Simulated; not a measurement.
Total energies of Si(amdMe)2 (C8H18N4Si) from the program at PBE0-D4/def2-TZVP, gas phase (1 Eh = 27.2114 eV = 2625.5 kJ/mol). The reference geometry is relaxed at PBE-D4/def2-SVP.

```
                 state                    geometry  energy (Eh)
      charge 0 singlet                   reference   -823.67717
      charge 1 doublet                   reference   -823.44791
      charge 1 doublet  relaxed at PBE-D4/def2-SVP   -823.49003
free Si atom (triplet)                           –   -289.24943
 free N atom (quartet)                           –    -54.54382
 free C atom (triplet)                           –    -37.80537
 free H atom (doublet)                           –     -0.50104
```

Single mean-field runs in def2-TZVP are fitted with def2-universal-jkfit.

Problem. Work out the vertical ionisation energy to the doublet.

Solution. E(charge 1 doublet) − E(charge 0 singlet) = -823.44791 − (-823.67717) = 0.22926 Eh = 6.24 eV. For comparison, −ε of the highest occupied level is 4.63 eV at this level, 1.61 eV less.

Problem. How much does the charge 1 doublet relax, and what is the adiabatic ionisation energy?

Solution. Relaxation: -823.44791 − (-823.49003) = 0.04212 Eh = 1.15 eV. Adiabatic ionisation energy: 0.18714 Eh = 5.09 eV, without zero-point energy. 

Problem. What is the binding energy per atom against free atoms?

Solution. Atoms: 1 × (-289.24943) + 4 × (-54.54382) + 8 × (-37.80537) + 18 × (-0.50104) = -818.88639 Eh. Binding: -818.88639 − (-823.67717) = 4.79078 Eh = 130.36 eV, or 4.21 eV for each of 31 atoms (no zero-point energy, no counterpoise term).

Cost: 3 timed runs behind this (PBE0-D4/def2-TZVP single point; inputs of 31 atoms) took 6.5 to 17 s of wall time each, on one NVIDIA H100 GPU, with 2 threads of AMD EPYC 7R13. Launch command: `dft run in.yaml --threads 2 --pin off --events-out ev --progress --plain --max-ram 32768MiB --backend cuda --devices 0, --max-vram 18GiB`. The hosts and some GPUs were shared, so the times are rough. The program was a development build.
